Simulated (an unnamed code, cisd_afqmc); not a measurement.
System: PbS, charge 0, singlet. PbS (SMILES [S]=[Pb]).
B3LYP-D3(BJ)/def2-TZVP minimum from the unnamed code:
```
Pb
S 1 2.3055
```
Charge 0, spin multiplicity 1.

Total energies in def2-TZVPP, 10 correlated electrons, 14 frozen orbitals. Radicals and triplets start from unrestricted determinants; spin-orbit coupling is neglected. Cores are frozen in correlated methods (noble-gas shells, and filled d and f shells in the p block). Past Kr the def2 sets carry scalar-relativistic core potentials. The Monte Carlo rows (phaseless AFQMC, CISD trial, step 0.005/hartree) carry one-sigma bars that omit the constraint's bias. Outlying blocks are dropped, and bars are widened where a walk drifts. Over all cases where full CI ran beside it in this data, AFQMC minus full CI had a median of +0.1 mEh and passed +0.4 mEh in a tenth of the cases. Spin-orbit terms, left out, reach several kcal/mol for Br and I, and more for heavier atoms. The T1 diagnostic of PbS ([S]=[Pb], singlet) reaches 0.038 in the sets run.

The bar of a AFQMC/CISD walk is widened from 0.40 to 0.52 mEh (rounded up to 0.6 mEh in the table), since its error had not levelled off in the blocking analysis, or few joins of blocks were possible.

| method | program | energy (Eh) | minus CCSDT(Q) (mEh) |
|---|---|---|---|
| HF | unnamed code | -589.41482 | 278.74 |
| MP2 | unnamed code | -589.65909 | 34.46 |
| CCSD | unnamed code | -589.67344 | 20.12 |
| CCSD(T) | unnamed code | -589.69105 | 2.50 |
| CCSDT(Q) | unnamed code | -589.69355 | 0.00 |
| AFQMC/CISD | cisd_afqmc | -589.6925 ± 0.0006 | 1.1 ± 0.6 |

Rough core times of the unnamed code's runs on a shared machine: CCSD(T) under 20 s, CCSDT(Q) 2 min.
